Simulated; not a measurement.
Reactions of C₂H₆BClOSi, SMILES `BC(C=O)[SiH2]Cl`.

Gas-phase electronic energies from the program, PBE0-D4/def2-TZVP geometries. CCSD(T)/CBS adds triple-zeta CCSD(T) − MP2 to the extrapolated MP2 energy (def2 sets, frozen cores). This one scheme is used for every species, atoms too. DFT in def2-TZVPP. No spin–orbit coupling; open shells (•) take unrestricted orbitals. Spin–orbit coupling would lower the free atoms: a little for B, C, Cl, O, Si. def2 core potentials past Kr. Bonds to Ge, Sn are less sure, by a few kJ/mol each and by 10 to 20 or more in all where they break to atoms, as the def2 sets lack core-valence functions. Scalar relativity is left out up to krypton. Each species was taken in one conformer, which may not be the lowest.

```tsv
reaction	ωB97M-V (kJ/mol)	B2PLYP (kJ/mol)	MP2/CBS(def2) (kJ/mol)	CCSD(T)/CBS(def2) (kJ/mol)
`BC(C=O)[SiH2]Cl` → `C=C[SiH2]B(O)Cl`	-112	-116	-114	-121
`BC(C=O)[SiH2]Cl` → `BCC=O` + `[SiH]Cl`	204	198	233	211
`BC(C=O)[SiH2]Cl` + H₂ → `BC[SiH2]Cl` + `C=O`	-26	-33	-20	-27
`BC(C=O)[SiH2]Cl` + `C[SiH2]N` → `C[SiH2]N[SiH2]Cl` + `BCC=O`	-61	-65	-60	-62
`BC(C=O)[SiH2]Cl` + `[NH2][SnH2][OH]` → `O=C[NH][SnH2][OH]` + `BC[SiH2]Cl`	-92	-94	-88	-88
`BC(C=O)[SiH2]Cl` + H–F → `O=CC(F)[SiH2]Cl` + BH₃	133	130	160	145
`BC(C=O)[SiH2]Cl` + H₂ → `BCC=O` + `[SiH3]Cl`	-3	-14	7	-2
`BC(C=O)[SiH2]Cl` + `O[SiH2]O` → `O[SiH2]O[SiH2]Cl` + `BCC=O`	-105	-111	-103	-106
`BC(C=O)[SiH2]Cl` → B• + 2 C• + Cl• + 6 H• + O• + Si•	4533	4461	4599	4500
`BC(C=O)[SiH2]Cl` + `[SH][GeH2][Cl]` → `Cl[SiH2][S][GeH2][Cl]` + `BCC=O`	-52	-52	-58	-54
```

Largest T1 diagnostic: 0.016, for `O=C[NH][SnH2][OH]`.

Wall times of runs on species here (2 to 13 atoms): PBE0-D4/def2-TZVPP single point (19 runs), 0.05 to 15 s each on 2 to 4 threads, plus one NVIDIA H100 GPU for one of the runs; PBE0-D4/def2-TZVP vibrational analysis (15 runs), 0.15 s to 4.1 min each on 2 to 4 threads. They ran on various AMD EPYC and Arm Neoverse processors (where recorded). Some hosts and some GPUs were shared with other jobs. The program was a development build.
